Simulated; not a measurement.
Reaction (redistribution): `C[O][Ga]([NH2])[F]` + `C[NH][GeH]([F])[Cl]` → `C[O][Ga]([NH2])[Cl]` + `C[NH][GeH]([F])[F]`

Calculated with an electronic-structure code (gas phase, PBE0-D4/def2-TZVP geometries, no zero-point term in ΔE). CCSD(T)/CBS is the MP2 limit (def2-TZVPP, def2-QZVPP) plus CCSD(T) − MP2 in def2-TZVPP, frozen cores. DFT in def2-TZVPP. B3LYP here is the variant with VWN-RPA as its local correlation; programs differ in this. For Ga, Ge outer-core shells are correlated without core-valence functions, which leaves a few kJ/mol of doubt a bond. Scalar relativity is left out up to krypton. One conformer a species, not always the lowest.

```
             level  ΔE (kJ/mol)  difference from CCSD(T)/CBS
         r2SCAN-D4        -30.5                          2.6
           ωB97X-V        -31.6                          1.5
            B2PLYP        -30.2                          2.9
               PBE        -26.4                          6.7
             B3LYP        -29.3                          3.8
     HF/def2-TZVPP        -37.2                         -4.1
SCS-MP2/def2-TZVPP        -30.6                          2.5
     HF/def2-QZVPP        -37.2                         -4.1
     MP2/CBS(def2)        -32.2                          0.9
    CCSD/CBS(def2)        -33.8                         -0.7
       CCSD(T)/CBS        -33.1                            0
```

Largest T1 diagnostic among the species: 0.013.

From PBE to PBE0 (25 % exact exchange), in def2-TZVPP and without D4, ΔE moves by −3.3 kJ/mol. In def2-TZVPP, CCSD(T) changes the Hartree–Fock value by +5.9 kJ/mol (the triples alone add +0.7 kJ/mol) and MP2 changes it by +6.8 kJ/mol.

CCSD(T)/CBS has its own doubt, a few kJ/mol and more with outer-core shells, so smaller differences from it don't rank the levels.

Wall times of runs on species here (10 atoms): PBE0-D4/def2-TZVPP single point (4 runs), 2.5 to 7.5 s each on 2 to 4 threads; MP2/def2-QZVPP single point (4 runs), 5.5 to 14 s each on 2 to 4 threads, plus one NVIDIA H100 GPU for 3 of the runs; wB97X-V/def2-TZVPP single point (4 runs), 4 to 16 s each on 2 to 4 threads; PBE0-D4/def2-TZVP vibrational analysis (2 runs), 87 to 96 s each on 2 to 4 threads, plus one NVIDIA H100 GPU for one of the runs. They ran on AMD EPYC 7R13 or Intel Xeon Platinum 8581C. The hosts and some GPUs were shared with other jobs. The program was a development build.
